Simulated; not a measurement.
Values are calculated unless marked as measured or tabulated.
Species: the curium ion Cm+. Configuration: [Rn] 5f8 7d1 (not the ground configuration). Level of theory: scalar-relativistic Kohn-Sham, PBE, spin-polarised, spherical densities, finite nucleus; open shells are filled with parallel spins first (spin-orbit coupling, left out, can overturn this in heavy ions); Fermi nuclear charge, rms radius 5.8153 fm (a radial shooting solver on a logarithmic mesh with Libxc functionals).

Normalised radial functions P(r) = r R(r), r in bohr:

r,5f down,7d up
0.002045,0.0000,0.0000
0.002419,0.0000,0.0000
0.002885,0.0000,0.0001
0.003413,0.0000,0.0001
0.004037,0.0000,0.0001
0.004814,0.0000,0.0002
0.005694,0.0000,0.0003
0.006736,0.0000,0.0005
0.007968,0.0001,0.0007
0.009502,0.0001,0.0011
0.01124,0.0002,0.0017
0.0133,0.0004,0.0025
0.01573,0.0008,0.0038
0.01876,0.0015,0.0056
0.02219,0.0027,0.0082
0.02625,0.0047,0.0116
0.03105,0.0081,0.0161
0.03702,0.0141,0.0221
0.04379,0.0236,0.0289
0.0518,0.0385,0.0361
0.06177,0.0626,0.0432
0.07307,0.0963,0.0476
0.08644,0.1430,0.0477
0.1023,0.2037,0.0411
0.1219,0.2802,0.0253
0.1442,0.3583,0.0021
0.1706,0.4282,-0.0257
0.2018,0.4711,-0.0514
0.2407,0.4631,-0.0665
0.2847,0.3854,-0.0616
0.3368,0.2307,-0.0348
0.4016,-0.0046,0.0116
0.4751,-0.2710,0.0600
0.562,-0.5361,0.0955
0.6648,-0.7545,0.1030
0.7927,-0.8951,0.0738
0.9377,-0.9329,0.0156
1.109,-0.8893,-0.0582
1.312,-0.7902,-0.1305
1.565,-0.6562,-0.1875
1.851,-0.5215,-0.2124
2.19,-0.3948,-0.2021
2.59,-0.2850,-0.1551
3.089,-0.1920,-0.0702
3.654,-0.1242,0.0374
4.322,-0.0752,0.1580
5.154,-0.0410,0.2929
6.097,-0.0197,0.3938
7.212,-0.0081,0.4381
8.531,-0.0026,0.3965
10.17,-0.0006,0.2845
12.03,-0.0001,0.1723
14.24,0.0000,0.0848
16.84,0.0000,0.0322
20.08,0.0000,0.0086
23.75,0.0000,0.0018

5f down: eigenvalue -10.761 eV, 1 radial node at r = 0.400 bohr, <r> = 1.31 bohr, 90 % of the charge inside 2.18 bohr. 7d up: eigenvalue -3.632 eV, 4 radial nodes at r = 0.146, 0.386, 0.973, 3.46 bohr, <r> = 7.67 bohr, 90 % of the charge inside 10.8 bohr.

Cost: the run behind this took 0.36 s of wall time on one thread (processor not recorded).
